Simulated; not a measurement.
`BCB(O)F` + `[F][AlH2]` → `O[B](F)[AlH][F]` + `BC`  (formal exchange of groups at a B–C bond)

Computed with an electronic-structure code on PBE0-D4/def2-TZVP structures; ΔE is electronic, products minus reactants. CCSD(T)/CBS is the MP2 limit (def2-TZVPP, def2-QZVPP) plus CCSD(T) − MP2 in def2-TZVPP, frozen cores. This one scheme is used for every species. DFT in def2-TZVPP. HSE06 is defined as in plane-wave codes. Each species was taken in one conformer, which may not be the lowest.

Task: Is it downhill or uphill in electronic energy at CCSD(T)/CBS, and by how much? (An estimate is asked.)

Result: The calculation gave: Uphill: ΔE = +11.0 kcal/mol.

Task: What do these levels give: B97M-V, HSE06-D4, BHLYP, MP2/def2-SVP, HF/def2-TZVPP, CCSD/def2-TZVPP? (Estimate.)

Result: the program gave: B97M-V 14.7, HSE06-D4 10.1, BHLYP 11.0, MP2/def2-SVP 14.7, HF/def2-TZVPP 12.0, CCSD/def2-TZVPP 11.3 kcal/mol.

Largest T1 diagnostic among the species: 0.014.

At CCSD(T), def2-SVP lies +2.3 kcal/mol from the extrapolated value and def2-TZVPP +0.2 kcal/mol. Leaving LDA and LC-ωPBE aside and taking each functional with its dispersion term where it has one, the values, not all of them listed here, spread over 5.9 kcal/mol, from PBE-D4 to B97M-V. LDA lies +2.4 kcal/mol from PBE without D4.

Wall times of runs on species here (4 to 10 atoms): CCSD(T)/def2-SVP single point (4 runs), 0.15 to 3.7 s each; PBE0-D4/def2-TZVP vibrational analysis (4 runs), 3 s to 1.7 min each. They ran on 2 to 4 threads of various AMD EPYC, Arm Neoverse and Intel Xeon processors (where recorded). Some hosts were shared, and the program was a development build.
